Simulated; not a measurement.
Reactions of C2H9FSi2 (`F[SiH2]CC[SiH3]`).

Isolated molecules relaxed with PBE0-D4/def2-TZVP; ΔE leaves out vibrations. CCSD(T)/CBS adds triple-zeta CCSD(T) − MP2 to the extrapolated MP2 energy (def2 sets, frozen cores). This one scheme is used for every species. For Ga outer-core shells are correlated without core-valence functions, which leaves a few kJ/mol of doubt a bond. Scalar relativity is left out up to krypton. One conformer a species, not always the lowest. Close contacts that the SMILES don't draw, and that count in the energies: H···Ga 2.03 Å in `[SiH3]CC[SiH2][SiH2][GaH2]`.

Order these by ΔE at CCSD(T)/CBS, lowest first. (An estimate is asked.)
A. `F[SiH2]CC[SiH3]` + `[SiH3]S` → `F[SiH2]S[SiH3]` + `CC[SiH3]`
B. `F[SiH2]CC[SiH3]` + `CC[Si]O` → `CC[Si]O[SiH3]` + `CC[SiH2]F`
C. `F[SiH2]CC[SiH3]` → `CC(F)[SiH2][SiH3]`
D. `F[SiH2]CC[SiH3]` + `CC(=O)O` → `O=C(O)C[SiH2]F` + `CC[SiH3]`
E. `F[SiH2]CC[SiH3]` + H₂O → `OC[SiH2]F` + `C[SiH3]`
F. `F[SiH2]CC[SiH3]` + `[SiH3][GaH2]` → `[SiH3]CC[SiH2][SiH2][GaH2]` + H–F
G. `F[SiH2]CC[SiH3]` + `OB[SiH3]` → `[SiH3]BOC[SiH3]` + `C[SiH2]F`
H. `F[SiH2]CC[SiH3]` + H₂ → `[SiH3]CC[SiH3]` + H–F

B (-106.7 kJ/mol), A (-76.9 kJ/mol), D (-5.9 kJ/mol), G (+45.2 kJ/mol), E (+58.3 kJ/mol), F (+96.4 kJ/mol), H (+110.8 kJ/mol), C (+215.8 kJ/mol).

Largest T1 diagnostic: 0.015, for `[SiH3]BOC[SiH3]`.

Wall times of runs on species here: PBE0-D4/def2-TZVP vibrational analysis (16 runs), 0.15 s to 8.5 min each. They ran on 2 to 4 threads of various AMD EPYC and Arm Neoverse processors (where recorded), plus one NVIDIA H100 GPU for one of the runs. Some shared hosts and GPUs; development build.
